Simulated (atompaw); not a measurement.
# Logarithmic derivatives: uranium (U), PAW (atompaw)

U, PAW, made with atompaw 4.2.0.5 (LDA (PW92), scalar-relativistic). Core [Xe] 4f14 5d10 6s2, reference 5f3 6p6 6d1 7s0.5 7p0 (charge +1.5). Waves: 7s (bound): rc 2.75 bohr; 7s channel at 0.15 Ry: rc 3.00 bohr; 6p (bound): rc 3.00 bohr; 7p (bound, empty): rc 2.70 bohr; 6d (bound): rc 3.00 bohr; 6d channel at -0.2 Ry: rc 3.00 bohr; 5f (bound): rc 1.60 bohr; 5f channel at -0.4 Ry: rc 1.60 bohr. Local part: troulliermartins scheme with l = 4 at 0.5 Ry, radius 2.40 bohr. Core correction: smooth core density matched at 1.70 bohr. Augmentation charge: besselshape compensation charge, radius 2.90 bohr; PAW radius 3.00 bohr; waves and projectors: custom polynom vanderbiltortho.

The phase is arctan(r·u′/u) with u = r·R(r), unwrapped; energies in Ry, scanned from -4 to 5 Ry. A pole is an energy at which the radial function vanishes at the test radius. The pseudo phase is shifted by a multiple of π to meet the all-electron one at the reference energy, and phase errors are pseudo minus all-electron; the curves can meet again beyond the range given. Levels narrower than the energy grid can be missing from the lists of poles.

```tsv
channel	radius (bohr)	reference energy (Ry)	poles, all-electron	poles, pseudo	unbroken range about the reference energy with phases within 0.05 rad	phase error 1 Ry above the reference energy (rad)
s	3.01	-0.91	1.80	1.54, 2.21	-3.9 to 1.6	-0.000
p	3.01	-0.57	-2.17, 3.61	-2.17, 4.01	the whole range	+0.018
d	3.01	-0.82	0.18	0.18	below 2.4	-0.000
f	3.01	-0.95	-0.84, 3.26	-0.84, 3.30	the whole range	+0.000
```

Note: ghost states, extra bound levels that the all-electron valence spectrum of the same l lacks: s at -125.5 eV, p at -60.9 eV. A true bound ghost makes a file unfit for plane-wave use.

Phases in the p channel:

```tsv
E (Ry)	all-electron	pseudo
-4.00	1.341	1.342
-3.76	1.322	1.323
-3.52	1.295	1.296
-3.28	1.254	1.255
-3.04	1.176	1.177
-2.80	0.954	0.956
-2.56	-0.497	-0.496
-2.32	-1.449	-1.449
-2.08	-1.617	-1.617
-1.84	-1.690	-1.690
-1.60	-1.738	-1.738
-1.36	-1.779	-1.779
-1.12	-1.819	-1.819
-0.88	-1.864	-1.864
-0.64	-1.919	-1.919
-0.40	-1.994	-1.994
-0.16	-2.103	-2.102
0.08	-2.281	-2.279
0.32	-2.601	-2.590
0.56	-3.145	-3.116
0.80	-3.727	-3.692
1.04	-4.092	-4.063
1.28	-4.293	-4.269
1.52	-4.412	-4.391
1.76	-4.489	-4.471
2.00	-4.544	-4.526
2.24	-4.585	-4.568
2.48	-4.617	-4.600
2.72	-4.643	-4.625
2.96	-4.665	-4.647
3.20	-4.684	-4.665
3.44	-4.701	-4.681
3.68	-4.717	-4.695
3.92	-4.732	-4.708
4.16	-4.746	-4.720
4.40	-4.761	-4.731
4.64	-4.775	-4.741
4.88	-4.790	-4.752
```

The phases are scanned on a grid, which can step over a narrow ghost, so a range of agreement may be shorter than given.

Time and hardware: the atompaw run behind this took 11 s on one thread (processor not recorded).
